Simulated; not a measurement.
`F[C](F)(F)[Ge]([Cl])([Cl])[C](F)(F)F` + HCl → `F[C](F)(F)[Ge]([Cl])([Cl])[Cl]` + `FC(F)F` at 700 K and 1 bar (ligand exchange at a Ge–C bond).

Computed with an electronic-structure code on PBE0-D4/def2-TZVP structures; ΔE is electronic, products minus reactants. CBS: MP2 limit from def2 TZ/QZ plus the TZ coupled-cluster correction, frozen cores. This one scheme is used for every species. For Ge outer-core shells are correlated without core-valence functions, which leaves a few kJ/mol of doubt a bond. Scalar relativity is left out up to krypton.

```
                               species  CCSD(T)/CBS energy (Eh)  H − E (kJ/mol)  S (J/(mol·K))
`F[C](F)(F)[Ge]([Cl])([Cl])[C](F)(F)F`              -3670.59622           202.4          672.4
                                   HCl               -460.38127            38.4          211.8
      `F[C](F)(F)[Ge]([Cl])([Cl])[Cl]`              -3792.99499           140.0          556.7
                              `FC(F)F`               -338.02896           105.5          315.2
```

H − E and S are ideal-gas, rigid-rotor, harmonic terms from PBE0-D4/def2-TZVP. 1 Eh = 2625.50 kJ/mol, R = 8.31446 J/(mol·K).

Problem. By hand: ΔE, ΔH, ΔS and ΔG.

Solution. ΔE = (-3792.99499) + (-338.02896) − (-3670.59622) − (-460.38127) = -0.04646 Eh = -122.0 kJ/mol. Δ(H − E) = 140.0 + 105.5 − 202.4 − 38.4 = 4.7, so ΔH = -117.3 kJ/mol. ΔS = 556.7 + 315.2 − 672.4 − 211.8 = -12.3 J/(mol·K). ΔG = -117.3 − 700 × (-12.3)/1000 = -108.7 kJ/mol.

Problem. By hand: the equilibrium constant, and the temperature at which ΔG would vanish if ΔH and ΔS stayed fixed.

Solution. log₁₀ K = −ΔG/(RT ln 10) = 8.1. ΔG = 0 at ΔH/ΔS = 9537 K, far beyond where these terms or the molecules hold.

The number of gas molecules stays the same, so ΔS is small and ΔH decides. A doubt of 5 kJ/mol in ΔE shifts log₁₀ K by 0.4 here. Modes under 60 cm⁻¹, often nearly free rotors, make the harmonic entropy too high. These are equilibria of isolated gas molecules and say nothing of rates. Largest T1 diagnostic: 0.012 (customary marks: 0.02 for closed shells, 0.045 for open ones).

Wall times of runs on species here (2 to 11 atoms): PBE0-D4/def2-TZVP relaxation (4 runs), 0.65 to 32 s each on 2 to 4 threads, plus one NVIDIA H100 GPU for 2 of the runs; PBE0-D4/def2-TZVP vibrational analysis (4 runs), 1.5 s to 2 min each on 2 to 4 threads, plus one NVIDIA H100 GPU for 2 of the runs. They ran on AMD EPYC 7R13 or Arm Neoverse V2 (where recorded). Some hosts and some GPUs were shared with other jobs. The program was a development build.
